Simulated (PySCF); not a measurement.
Species: C2H10N2Si.
Z-matrix (Å and degrees, PBE0-D3(BJ)/def2-SVP geometry), rows numbered from 1:
```
C 
C   1  1.5231
N   2  1.4448  1  114.61
Si  3  1.7263  2  126.33  1   -91.85
N   4  1.7243  3  107.95  2  -151.48
H   1  1.1018  2  111.40  3  -178.92
H   1  1.1015  2  110.90  3    60.55
H   1  1.1022  2  110.97  3   -58.85
H   2  1.1034  1  109.32  3  -121.46
H   2  1.1059  1  109.26  3   123.52
H   3  1.0153  2  113.85  1    68.46
H   4  1.5022  3  103.38  2   -25.62
H   4  1.5022  3  117.85  2    92.24
H   5  1.0127  4  120.13  3  -150.68
H   5  1.0133  4  121.25  3    60.63
```

All values: CAM-B3LYP/def2-SVPD (PySCF, non-relativistic), on one gas-phase PBE0-D3(BJ)/def2-SVP geometry that isn't relaxed in the solvent. The solvent is an IEF-PCM continuum (van der Waals radii × 1.2), and excitations are vertical TDDFT with non-equilibrium linear response and a frozen core. The model holds no explicit solvent molecules, cavitation or dispersion.

Gas-phase singlets (H = HOMO, L = LUMO):

```csv
state,E (eV),λ (nm),f,leading configurations
S1,6.304,197,0.019,"H→L+1 48%, H→L 31%"
S2,6.540,190,0.028,"H-1→L 42%, H→L 27%"
S3,6.748,184,0.016,"H-1→L 45%, H→L 25%"
S4,7.318,169,0.053,"H→L+2 39%, H→L+3 34%"
S5,7.439,167,0.029,"H→L+4 42%, H→L+5 24%"
```

Give the list for cyclohexane (ε = 2.017), n² = 2.04.

```
state  E (eV)  λ (nm)      f  leading configurations  change by rank (eV)
   S1   6.333     196  0.023      H→L+1 44%, H→L 36%               +0.029
   S2   6.560     189  0.035      H-1→L 35%, H→L 28%               +0.020
   S3   6.762     183  0.021      H-1→L 50%, H→L 20%               +0.014
   S4   7.327     169  0.078    H→L+2 48%, H→L+3 29%               +0.009
   S5   7.428     167  0.027    H→L+4 46%, H→L+5 24%               -0.011
```

How do the frontier levels move from gas to cyclohexane?

```csv
orbital,gas (eV),solvent (eV),change (eV)
LUMO+2,2.23,2.26,+0.03
LUMO+1,1.49,1.56,+0.07
LUMO,1.29,1.36,+0.07
HOMO,-8.05,-8.02,+0.03
HOMO-1,-8.84,-8.81,+0.03
HOMO-2,-10.68,-10.65,+0.03
HOMO-3,-10.84,-10.80,+0.04
```

The HOMO–LUMO gap goes from 9.34 to 9.38 eV. Rows go by rank; for HOMO-3 and HOMO-2 the atom shares or the degeneracy differ between the runs, so the row needn't follow one orbital.

Time and hardware: of two timed runs behind this (TDDFT CAM-B3LYP/def2-SVPD; inputs of 15 atoms), the shorter took 36 s of wall time and the longer 40 s, on one thread of Arm Neoverse N1. The hosts were shared with other jobs, which can slow a run.
